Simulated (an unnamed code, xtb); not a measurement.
# Two structures of C3H8AlBF2

We compare I, a singlet given by its coordinates, with II, `FB(F)CC[CH2][AlH2]`, a singlet. Both are isolated molecules in the gas phase, relaxed with PBE0-D3(BJ)/def2-SVP; the shapes shown needn't be the lowest conformers.

I (Å):

```json
{"atom": "C", "x (Å)": "-0.6298", "y (Å)": "-0.9220", "z (Å)": "0.4479"}
{"atom": "C", "x (Å)": "0.7062", "y (Å)": "-0.4890", "z (Å)": "-0.1483"}
{"atom": "C", "x (Å)": "1.2604", "y (Å)": "-1.5293", "z (Å)": "-1.1426"}
{"atom": "Al", "x (Å)": "0.7130", "y (Å)": "1.2644", "z (Å)": "-1.1082"}
{"atom": "B", "x (Å)": "2.4075", "y (Å)": "-0.9438", "z (Å)": "-1.9966"}
{"atom": "F", "x (Å)": "2.4088", "y (Å)": "0.4193", "z (Å)": "-2.1653"}
{"atom": "F", "x (Å)": "3.3767", "y (Å)": "-1.5614", "z (Å)": "-2.6190"}
{"atom": "H", "x (Å)": "-0.9881", "y (Å)": "-0.2136", "z (Å)": "1.2121"}
{"atom": "H", "x (Å)": "-0.5697", "y (Å)": "-1.9139", "z (Å)": "0.9317"}
{"atom": "H", "x (Å)": "-1.4140", "y (Å)": "-0.9891", "z (Å)": "-0.3258"}
{"atom": "H", "x (Å)": "1.4392", "y (Å)": "-0.3946", "z (Å)": "0.6761"}
{"atom": "H", "x (Å)": "1.3890", "y (Å)": "2.5531", "z (Å)": "-0.4608"}
{"atom": "H", "x (Å)": "-0.2684", "y (Å)": "1.4008", "z (Å)": "-2.3617"}
{"atom": "H", "x (Å)": "0.4736", "y (Å)": "-1.7853", "z (Å)": "-1.8857"}
{"atom": "H", "x (Å)": "1.5390", "y (Å)": "-2.4967", "z (Å)": "-0.6863"}
```

Close contacts (Å): C1–C2 1.53, C2–C3 1.54, C2–Al4 2.00, C3–B5 1.55, Al4–F6 2.17, B5–F6 1.37, B5–F7 1.31, C1–H8 1.10, C1–H9 1.11, C1–H10 1.10, C2–H11 1.11, C3–H14 1.11, C3–H15 1.11, Al4–H12 1.59, Al4–H13 1.60.

II (Å):

```yaml
atoms:
  - { symbol: C, position_ang: [1.5344, 1.1618, -1.4120] }
  - { symbol: C, position_ang: [0.4751, 0.3001, -0.7255] }
  - { symbol: C, position_ang: [-0.3520, -0.5409, -1.6993] }
  - { symbol: Al, position_ang: [-1.7762, -1.6626, -0.9414] }
  - { symbol: B, position_ang: [0.9765, 2.2684, -2.3618] }
  - { symbol: F, position_ang: [-0.2737, 2.7001, -2.2866] }
  - { symbol: F, position_ang: [1.7360, 2.8597, -3.2701] }
  - { symbol: H, position_ang: [2.2490, 0.5388, -1.9777] }
  - { symbol: H, position_ang: [2.1567, 1.6925, -0.6645] }
  - { symbol: H, position_ang: [-0.1926, 0.9522, -0.1365] }
  - { symbol: H, position_ang: [0.9632, -0.3576, 0.0139] }
  - { symbol: H, position_ang: [-0.8382, 0.1138, -2.4501] }
  - { symbol: H, position_ang: [0.3095, -1.1957, -2.3010] }
  - { symbol: H, position_ang: [-2.6592, -2.5698, -1.9091] }
  - { symbol: H, position_ang: [-2.0616, -1.6756, 0.6276] }
```

Quicker runs give these differences E(II) − E(I): GFN2-xTB +9.4 kcal/mol; HF/STO-3G +20.6 kcal/mol (at GFN2-xTB geometries); r2SCAN-D4/def2-SVP +4.3 kcal/mol (at GFN2-xTB geometries).

**Question.** Estimate E(II) − E(I) at the level CCSD(T)/def2-SVP + ΔMP2/def2-TZVPP.

**Answer.** Calculated at CCSD(T)/def2-SVP + ΔMP2/def2-TZVPP: E(II) − E(I) = +2.3 kcal/mol, so structure I lies lower.

How the difference moves with the method:

```json
{"level": "GFN2-xTB", "geometry": "GFN2-xTB", "E(II) − E(I) (kcal/mol)": "+9.4", "departure from the last row (kcal/mol)": "+7.1", "job, with rough time for the two": "optimisation"}
{"level": "HF/STO-3G", "geometry": "GFN2-xTB", "E(II) − E(I) (kcal/mol)": "+20.6", "departure from the last row (kcal/mol)": "+18.4", "job, with rough time for the two": "single point, 0.38 s"}
{"level": "r2SCAN-D4/def2-SVP", "geometry": "GFN2-xTB", "E(II) − E(I) (kcal/mol)": "+4.3", "departure from the last row (kcal/mol)": "+2.0", "job, with rough time for the two": "single point, 4.4 s"}
{"level": "PBE0-D3(BJ)/def2-SVP", "geometry": "PBE0-D3(BJ)/def2-SVP", "E(II) − E(I) (kcal/mol)": "+3.9", "departure from the last row (kcal/mol)": "+1.6", "job, with rough time for the two": "optimisation, 57 s"}
{"level": "HF/def2-SVP", "geometry": "PBE0-D3(BJ)/def2-SVP", "E(II) − E(I) (kcal/mol)": "+0.5", "departure from the last row (kcal/mol)": "−1.8", "job, with rough time for the two": "part of the CCSD(T) run"}
{"level": "MP2/def2-SVP", "geometry": "PBE0-D3(BJ)/def2-SVP", "E(II) − E(I) (kcal/mol)": "+3.4", "departure from the last row (kcal/mol)": "+1.2", "job, with rough time for the two": "part of the CCSD(T) run"}
{"level": "CCSD(T)/def2-SVP", "geometry": "PBE0-D3(BJ)/def2-SVP", "E(II) − E(I) (kcal/mol)": "+3.3", "departure from the last row (kcal/mol)": "+1.1", "job, with rough time for the two": "single point"}
{"level": "CCSD(T)/def2-SVP + ΔMP2/def2-TZVPP", "geometry": "PBE0-D3(BJ)/def2-SVP", "E(II) − E(I) (kcal/mol)": "+2.3", "departure from the last row (kcal/mol)": "", "job, with rough time for the two": "single point, 87 s"}
```

The levels shown agree on the order. The largest departure from CCSD(T)/def2-SVP + ΔMP2/def2-TZVPP is that of HF/STO-3G, 18.4 kcal/mol. The last row adds to CCSD(T) the change of the MP2 difference between the two basis sets, here −1.1 kcal/mol.

With thermal terms from frequencies at re-optimised GFN2-xTB minima (ideal gas, soft modes damped towards free rotors, one conformer each, 298.15 K, 1 atm): on the last row, ΔE + ΔZPE = +1.9, ΔH = +2.2, ΔG = +1.2 kcal/mol.

The correlated steps freeze 11 core orbitals. Codes used: unnamed code, xtb 6.7.1; the last row on 4 threads of Arm Neoverse V1 on a shared host.

Wall-clock times with 15 atoms in the input: unnamed code (10 runs), 0.18 to 34 s each. They ran on 4 threads of Arm Neoverse V1. Each time covers all that its run computed. The machines were shared with other jobs. The unnamed code was a development build.
